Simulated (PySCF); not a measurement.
Atomic charges against the basis set

F4GeH2Si.
Bonds: F1–Si2, Si2–Ge3, Ge3–F4, Ge3–F5, Ge3–F6. Hydrogens: H7, H8 on Si2.

PBE0 throughout (PySCF), one geometry, spherical d and f functions. Geometry: PBE0-D3(BJ)/def2-SVP; no solvent, vibrations or thermal averaging. The calculation is non-relativistic, for germanium too. Atoms taken as equivalent share a column and are averaged.

Mulliken charges (e):

```
      basis  functions      F1     Si2     Ge3  F4/F5/F6   H7/H8
     STO-3G         49  -0.234  +0.541  +0.622    -0.235  -0.112
   pcSseg-0         78  -0.485  +0.607  +1.382    -0.484  -0.026
      6-31G         80  -0.453  +0.687  +1.222    -0.429  -0.084
     6-31G*        110  -0.394  +0.671  +1.006    -0.390  -0.057
    cc-pVDZ        111  -0.306  +0.426  +0.988    -0.352  -0.027
   def2-SVP        116  -0.332  +0.527  +1.040    -0.380  -0.048
aug-cc-pVDZ        173  -0.603  -0.061  +1.833    -0.580  +0.286
  def2-TZVP        221  -0.300  +0.317  +1.004    -0.350  +0.015
    cc-pVTZ        225  -0.272  +0.385  +0.938    -0.344  -0.009
```

IAO charges (e):

```
      basis  functions      F1     Si2     Ge3  F4/F5/F6   H7/H8
     STO-3G         49  -0.356  +0.606  +1.043    -0.354  -0.116
   pcSseg-0         78  -0.465  +0.629  +1.326    -0.464  -0.050
      6-31G         80  -0.479  +0.672  +1.361    -0.482  -0.054
     6-31G*        110  -0.508  +0.813  +1.397    -0.500  -0.101
    cc-pVDZ        111  -0.507  +0.793  +1.393    -0.496  -0.096
   def2-SVP        116  -0.507  +0.806  +1.397    -0.498  -0.101
aug-cc-pVDZ        173  -0.519  +0.805  +1.429    -0.510  -0.091
  def2-TZVP        221  -0.527  +0.838  +1.440    -0.514  -0.104
    cc-pVTZ        225  -0.523  +0.822  +1.440    -0.513  -0.101
```

Hirshfeld charges (e):

```tsv
basis	functions	F1	Si2	Ge3	F4/F5/F6	H7/H8
STO-3G	49	-0.154	+0.381	+0.447	-0.172	-0.080
pcSseg-0	78	-0.217	+0.430	+0.629	-0.247	-0.050
6-31G	80	-0.214	+0.419	+0.578	-0.239	-0.033
6-31G*	110	-0.181	+0.404	+0.520	-0.220	-0.043
cc-pVDZ	111	-0.175	+0.401	+0.531	-0.221	-0.047
def2-SVP	116	-0.179	+0.412	+0.538	-0.224	-0.050
aug-cc-pVDZ	173	-0.193	+0.414	+0.574	-0.237	-0.042
def2-TZVP	221	-0.186	+0.408	+0.561	-0.231	-0.045
cc-pVTZ	225	-0.180	+0.402	+0.553	-0.228	-0.045
```

ESP-fitted charges (e):

| basis | functions | F1 | Si2 | Ge3 | F4/F5/F6 | H7/H8 |
| --- | --- | --- | --- | --- | --- | --- |
| STO-3G | 49 | -0.137 | +0.264 | +0.516 | -0.182 | -0.049 |
| pcSseg-0 | 78 | -0.286 | +0.417 | +0.980 | -0.345 | -0.038 |
| 6-31G | 80 | -0.308 | +0.448 | +0.985 | -0.360 | -0.023 |
| 6-31G* | 110 | -0.200 | +0.360 | +0.644 | -0.255 | -0.019 |
| cc-pVDZ | 111 | -0.200 | +0.317 | +0.730 | -0.277 | -0.008 |
| def2-SVP | 116 | -0.206 | +0.340 | +0.741 | -0.280 | -0.017 |
| aug-cc-pVDZ | 173 | -0.188 | +0.288 | +0.666 | -0.261 | +0.009 |
| def2-TZVP | 221 | -0.185 | +0.291 | +0.692 | -0.267 | +0.002 |
| cc-pVTZ | 225 | -0.184 | +0.300 | +0.669 | -0.260 | -0.002 |

Problem. Which scheme is steadiest as the basis changes?

Solution. Largest range over the bases for any column: Hirshfeld 0.18 e, IAO 0.40 e, ESP-fitted 0.47 e, Mulliken 1.21 e. Hirshfeld charges move least and Mulliken charges most, counted in e. Without the minimal STO-3G basis the ranges are Hirshfeld 0.11, IAO 0.21, ESP-fitted 0.34, Mulliken 0.90 e.

Problem. How much do the charges still move between the two largest bases, def2-TZVP and cc-pVTZ?

Solution. At most, over all atoms: Mulliken 0.068 e, IAO 0.016 e, Hirshfeld 0.007 e, ESP-fitted 0.023 e.

Problem. What do the same runs give for the total energy, the frontier levels and the dipole moment?

Solution. 
```
      basis  energy (Eh)  HOMO (eV)  LUMO (eV)  μ (D)
     STO-3G   -2733.3646      -4.08       4.61   1.69
   pcSseg-0   -2762.8105      -9.71      -1.74   3.60
      6-31G   -2765.9774      -9.96      -1.71   4.24
     6-31G*   -2766.1624      -9.57      -1.41   3.56
    cc-pVDZ   -2766.4475      -9.61      -1.51   3.58
   def2-SVP   -2765.8051      -9.68      -1.50   3.54
aug-cc-pVDZ   -2766.5028      -9.86      -1.84   3.73
  def2-TZVP   -2766.6843      -9.78      -1.77   3.63
    cc-pVTZ   -2766.6959      -9.75      -1.71   3.58
```

The dipole is fixed by the density alone, so its range of 2.55 D shows that the density itself changes with the basis, not only its division among atoms.

Timing: 9 timed runs behind this (inputs of 8 atoms) needed 3.9 to 27 s of wall time each (median 9.4 s), on one thread of Arm Neoverse V1. Among them: PBE0/STO-3G NMR shielding, 3.9 s; PBE0/6-31G NMR shielding, 7.2 s; PBE0/def2-SVP NMR shielding, 9 s; PBE0/cc-pVDZ NMR shielding, 9.8 s; PBE0/aug-cc-pVDZ NMR shielding, 18 s; PBE0/cc-pVTZ NMR shielding, 27 s. Each time covers all that its run computed. The hosts were shared with other jobs.
